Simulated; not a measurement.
Program: an electronic-structure code. Geometries: PBE0-D4/def2-TZVP. ΔE: electronic, gas phase. CCSD(T)/CBS adds triple-zeta CCSD(T) − MP2 to the extrapolated MP2 energy (def2 sets, frozen cores). This one scheme is used for every species. DFT in def2-TZVPP. B3LYP here is the variant with VWN-RPA as its local correlation; programs differ in this. For Se outer-core shells are correlated without core-valence functions, which leaves a few kJ/mol of doubt a bond. Scalar relativity is left out up to krypton. Each species was taken in one conformer, which may not be the lowest.

Consider the ligand exchange at the Si–Se bond: `CO[SiH](F)[Se]C` + H₂S → `CO[SiH](F)S` + `C[SeH]`.

`CO[SiH](F)[Se]C`:

Z-matrix (Å, degrees):
```
C
O 1 1.412
H 1 1.090 2 107.9
H 1 1.094 2 111.4 3 119.5
H 1 1.095 2 111.1 3 -119.1
Si 2 1.622 1 126.0 3 -175.0
Se 6 2.252 2 109.9 1 61.2
F 6 1.589 2 105.4 1 -177.5
H 6 1.484 2 113.5 1 -61.4
C 7 1.960 6 95.9 2 -163.2
H 10 1.087 7 110.1 6 -79.0
H 10 1.089 7 110.2 6 43.3
H 10 1.088 7 106.4 6 161.9
```

H₂S:

```xyz
3

S    -0.387   -0.470   -0.113
H     0.465   -0.187    0.884
H    -0.077    0.657   -0.771
```

`CO[SiH](F)S`:

```xyz
10

C    -0.088   -1.204   -1.111
O     0.410   -0.513    0.020
Si   -0.341    0.735    0.736
F    -0.702    1.804   -0.395
S     0.946    1.537    2.202
H     0.631   -1.980   -1.372
H    -1.051   -1.678   -0.893
H    -0.209   -0.530   -1.964
H    -1.619    0.369    1.380
H     2.021    1.459    1.398
```

`C[SeH]`:

Cartesian coordinates in Å:
```
C 0.287 0.050 0.462
Se -0.376 0.627 -1.278
H -0.538 -0.092 1.157
H 0.926 0.855 0.821
H 0.874 -0.860 0.365
H -1.174 -0.580 -1.528
```

```csv
level,ΔE (kJ/mol)
B3LYP-D4,1.2
r2SCAN,-1.9
B3LYP,-5.1
SCS-MP2/def2-TZVPP,-0.5
CCSD/def2-TZVPP,-1.2
HF/def2-QZVPP,-6.9
MP2/def2-QZVPP,3.4
MP2/CBS(def2),4.6
```

(1) What does CCSD(T)/CBS give? (Best estimate.)

Largest T1 diagnostic among the species: 0.012.

## Answers

(1) The program gave: +2.8 kJ/mol. The listed levels differ from it by -1.6, -4.7, -7.9, -3.3, -4.0, -9.7, 0.6, 1.8 kJ/mol.

In def2-TZVPP, CCSD(T) changes the Hartree–Fock value by +7.0 kJ/mol (the triples alone add +1.1 kJ/mol) and MP2 changes it by +8.8 kJ/mol. The D4 term adds +6.2 kJ/mol with B3LYP and +3.6 kJ/mol with PBE0; it sums over pairs of atoms, weighted by their polarisabilities, and B3LYP, whose exchange is more repulsive, gets the larger term.

CCSD(T)/CBS has its own doubt, a few kJ/mol and more with outer-core shells, so smaller differences from it don't rank the levels.

Wall-clock times of runs on species here (3 to 13 atoms): PBE0-D4/def2-TZVPP single point (4 runs), 0.25 to 3.2 s each on 2 to 4 threads, plus one NVIDIA H100 GPU for one of the runs; CCSD(T)/def2-QZVPP single point, 8 s on 2 threads; CCSD(T)/def2-TZVPP single point (4 runs), 0.3 to 95 s each on 2 to 4 threads, plus one NVIDIA H100 GPU for one of the runs; PBE0-D4/def2-TZVP vibrational analysis (3 runs), 2.9 s to 2.4 min each on 2 to 4 threads. They ran on AMD EPYC 7R13 or Intel Xeon at 2.8 GHz (where recorded). Some hosts and some GPUs were shared, and the program was a development build.
